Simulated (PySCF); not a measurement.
Input of a run (PBE0-D3(BJ)/def2-SVP geometry optimisation, gas phase (PySCF 2.14.0)), started from a GFN2-xTB structure with every atom displaced at random (by about 0.01 Å):
```
{"job": {"xc": "PBE0", "basis": "def2-SVP", "d3": "d3bj", "grid": 1, "shake": 0.01, "kind": "geom"}, "charge": 0, "multiplicity": 1}
C     -1.205230     0.040180     0.332620
C      0.068260    -0.542660    -0.212340
B      1.322060     0.407580    -0.203560
Cl     1.316690     2.020230     0.386720
Br     2.979490    -0.270200    -0.858530
H     -1.108930     0.378000     1.362180
H     -1.502160     0.936780    -0.253060
H     -2.017980    -0.654690     0.273080
H     -0.100690    -0.884700    -1.214960
H      0.298940    -1.451460     0.366800
```

Output (energies in Eh, forces in Eh/bohr):
```
step   0  E = -3137.41216543  max force = 0.026288
step   1  E = -3137.41533994  max force = 0.008385
step   2  E = -3137.41552290  max force = 0.003040
step   3  E = -3137.41553531  max force = 0.000796
step   4  E = -3137.41554978  max force = 0.000239
optimisation converged
```

**Question.** Summarise the run.

**Answer.** The energy falls by 8.9 kJ/mol over 5 energy and gradient evaluations, the largest force component goes from 0.0263 to 2.4e-04 Eh/bohr, and the atoms move by 0.035 Å rms after alignment. Among the bonds, B3–Cl4 and C2–H9 change most and about equally (+0.033 Å). Bonds longer at the end by more than 0.005 Å: 6 of 9; shorter: 2. Among the angles that change most is C1–C2–H10, from 107.9° to 111.2°. The energy never rose by more than 1e-6 Eh on the way. The first step brought 94 % of the lowering.

**Question.** What are the final bond lengths?

**Answer.** C1–C2 1.522 Å, C2–B3 1.562 Å, B3–Cl4 1.750 Å, B3–Br5 1.918 Å, C1–H6 1.100 Å, C1–H7 1.100 Å, C1–H8 1.100 Å, C2–H9 1.106 Å, C2–H10 1.107 Å. Numbering counts from 1 in the input's order; the species is `CCB(Cl)Br`.

The run used 117 basis functions and 30 SCF cycles in all.

PBE0-D3(BJ)/def2-SVP frequencies: not computed here. One conformer, not necessarily the lowest.

Conformer computed: `[CH3:1][CH2:2][B:3]([Cl:4])[Br:5]`: C1–C2–B3–Cl4 1°.

Cost: the PBE0-D3(BJ)/def2-SVP geometry optimisation behind this (10 atoms in its input) took 35 s of wall time on one thread of Arm Neoverse V1, with a peak memory of 0.45 GiB. The host was shared, so the time is rough.
